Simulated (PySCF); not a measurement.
HOMO energy and vertical ionisation energy

ωB97X-D3(BJ)/ma-def2-TZVP single points (PySCF) on relaxed neutral molecules. The ionisation energy is the difference of two SCF energies at the neutral's structure.

```
                                                   molecule  −ε(HOMO) / eV  vertical ionisation energy / eV
                   4-fluoroaniline, `Nc1ccc(F)cc1` (C6H6FN)           8.10                             7.92
             2,4-difluoroaniline, `Nc1ccc(F)cc1F` (C6H5F2N)           8.27                             8.09
                   3-fluoroaniline, `Nc1cccc(F)c1` (C6H6FN)           8.30                             8.10
        3,3,3-trifluoropropylamine, `NCCC(F)(F)F` (C3H6F3N)           9.83                             9.90
              2-fluorobenzonitrile, `N#Cc1ccccc1F` (C7H4FN)          10.02                                ?
            trifluoroacetamide, `NC(=O)C(F)(F)F` (C2H2F3NO)          10.98                            10.95
2,2,2-trifluoroethyl acetate, `CC(=O)OCC(F)(F)F` (C4H5F3O2)          11.11                            11.00
```

Task: Fit a straight line to the complete rows and predict the ionisation energy of 2-fluorobenzonitrile, `N#Cc1ccccc1F` (C7H4FN).

Result: IE = -0.560 + 1.048·(−ε) (6 points, rms 0.08 eV, correlation 0.998). At 10.02 this gives 9.94 eV; the calculation itself gave 9.83 eV, so the fit is off by 0.11.

(2-fluorobenzonitrile) Hardware: 1 thread of Arm Neoverse V1, shared with other jobs. Command: `OMP_NUM_THREADS=1 python redox_run.py task.json out`. Structures, frequencies and single points: 36 min.
